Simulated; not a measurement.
Reaction (substitution at a C–C bond): `N#CCC(F)(F)F` + NH₃ → `N#CN` + `CC(F)(F)F`

Isolated molecules relaxed with PBE0-D4/def2-TZVP; ΔE leaves out vibrations. CBS: MP2 limit from def2 TZ/QZ plus the TZ coupled-cluster correction, frozen cores. This one scheme is used for every species. Functionals use def2-TZVPP. B3LYP here is the variant with VWN-RPA as its local correlation; programs differ in this. One conformer a species, not always the lowest.

`N#CCC(F)(F)F`:

```xyz
9

N    -1.742    1.307   -1.495
C    -0.878    0.991   -0.810
C     0.221    0.610    0.058
C     0.256   -0.883    0.337
F     0.405   -1.589   -0.782
F     1.288   -1.159    1.139
F    -0.856   -1.297    0.942
H     1.171    0.890   -0.402
H     0.136    1.130    1.014
```

NH₃:

Z-matrix (Å, degrees):
```
N
H 1 1.013
H 1 1.013 2 107.1
H 1 1.013 2 107.1 3 -114.5
```

`N#CN`:

Cartesian coordinates in Å:
```
N -0.020 0.404 -1.860
C 0.010 0.106 -0.746
N 0.064 -0.293 0.527
H 0.774 0.153 1.088
H -0.828 -0.371 0.991
```

`CC(F)(F)F`:

```xyz
8

C     0.593   -0.472   -0.255
C    -0.517    0.411    0.222
F    -1.299    0.818   -0.788
F    -1.308   -0.217    1.105
F    -0.050    1.513    0.827
H     1.208    0.076   -0.967
H     0.170   -1.352   -0.738
H     1.201   -0.778    0.595
```

Q: Is it downhill or uphill in electronic energy at CCSD(T)/CBS, and by how much? (An estimate is asked.)

A: Computed: Uphill: ΔE = +0.12 eV.

Q: What do these levels give: r2SCAN-D4, PBE0-D4, r2SCAN0-D4, CAM-B3LYP-D4, PBE, B3LYP, r2SCANh, MP2/def2-SVP, CCSD/def2-SVP, SCS-MP2/def2-TZVPP, CCSD/def2-TZVPP, CCSD/CBS(def2)? (Estimate.)

A: The calculation gave: r2SCAN-D4 -0.02, PBE0-D4 -0.02, r2SCAN0-D4 -0.02, CAM-B3LYP-D4 -0.02, PBE -0.06, B3LYP -0.05, r2SCANh -0.03, MP2/def2-SVP 0.03, CCSD/def2-SVP 0.01, SCS-MP2/def2-TZVPP 0.12, CCSD/def2-TZVPP 0.10, CCSD/CBS(def2) 0.11 eV.

Q: What do rigid-rotor, harmonic-oscillator terms from PBE0-D4/def2-TZVP frequencies (298.15 K, 1 bar) make of the CCSD(T)/CBS value? (Best estimate.)

A: the program gave: ΔZPE = +0.02 eV, ΔH = +0.12 eV, ΔS = 5 J/(mol·K), ΔG = +0.10 eV.

Largest T1 diagnostic among the species: 0.014.

At CCSD(T), def2-SVP lies −0.10 eV from the extrapolated value and def2-TZVPP −0.01 eV. Leaving LDA and LC-ωPBE aside and taking each functional with its dispersion term where it has one, the values, not all of them listed here, spread over 0.08 eV, from PBE-D4 to ωB97M-V. LDA lies −0.04 eV from PBE without D4.

Wall-clock times of runs on species here (4 to 9 atoms): LC-wPBE/def2-TZVPP single point (3 runs), 0.75 to 3.2 s each on 2 to 4 threads; PBE-D4/def2-TZVPP single point (4 runs), 0.85 to 3 s each on 2 to 4 threads; B3LYP-D4/def2-TZVPP single point (4 runs), 0.83 to 7 s each on 2 to 4 threads; r2SCAN-D4/def2-TZVPP single point (4 runs), 1.4 to 6 s each on 2 to 4 threads; CCSD(T)/def2-TZVPP single point (4 runs), 1.6 to 29 s each on 2 to 4 threads, plus one NVIDIA H100 GPU for one of the runs; PBE0-D4/def2-TZVP vibrational analysis (4 runs), 7.5 to 67 s each on 2 to 4 threads, plus one NVIDIA H100 GPU for one of the runs. They ran on AMD EPYC 7R13 or Arm Neoverse N1 (where recorded). Some hosts and some GPUs were shared with other jobs. The program was a development build.
